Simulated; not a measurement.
Starting geometry of a relaxation: H7Si3 (intended: SMILES [SiH2][SiH2][SiH3]), bond Si2-H7 stretched by 0.5 A.

```xyz
10

Si     2.0921     0.5441     0.1092
Si     0.2137    -0.6224    -0.4385
Si    -1.7668     0.2035     0.4166
H      3.4328     0.0042    -0.1456
H      2.2003     1.9695    -0.2050
H      0.0218    -0.8751    -1.8849
H      0.5257    -2.4434     0.2684
H     -2.8238    -0.8073     0.4976
H     -2.3064     1.2996    -0.3913
H     -1.5895     0.7269     1.7733
```
Charge 0, spin multiplicity 2.

Q: What does the optimisation end at, by PBE0/def2-TZVP, unrestricted as run?

A: After 20 energy evaluations the energy has fallen by 27.7 kcal/mol and the intended bonds are there. Against the start: Newly counted as bonds: Si2–H7 (1.98 → 1.49 Å). The end point (C1): minimum.

Final geometry:
Bonds (Å): Si1–Si2 2.326, Si1–H4 1.489, Si1–H5 1.489, Si2–Si3 2.341, Si2–H6 1.493, Si2–H7 1.490, Si3–H8 1.488, Si3–H9 1.487, Si3–H10 1.487; angles (°): Si2–Si1–H4 115.4, Si2–Si1–H5 114.1, H4–Si1–H5 110.0, Si1–Si2–Si3 109.9, Si1–Si2–H6 111.9, Si1–Si2–H7 108.2, Si3–Si2–H6 109.4, Si3–Si2–H7 109.6, H6–Si2–H7 107.8, Si2–Si3–H8 110.7, Si2–Si3–H9 110.0, Si2–Si3–H10 110.0, H8–Si3–H9 108.7, H8–Si3–H10 108.8, H9–Si3–H10 108.7.

At the end point <S²> = 0.75. Bonds are judged by distance (1.2 times the sum of covalent radii, 1.32 for bridging hydrogen, 1.5 where pieces are held stiffly; atoms across a flat four-ring of two O, N, S or halogen bridges, and doubly bridged s-block atoms, are not joined).
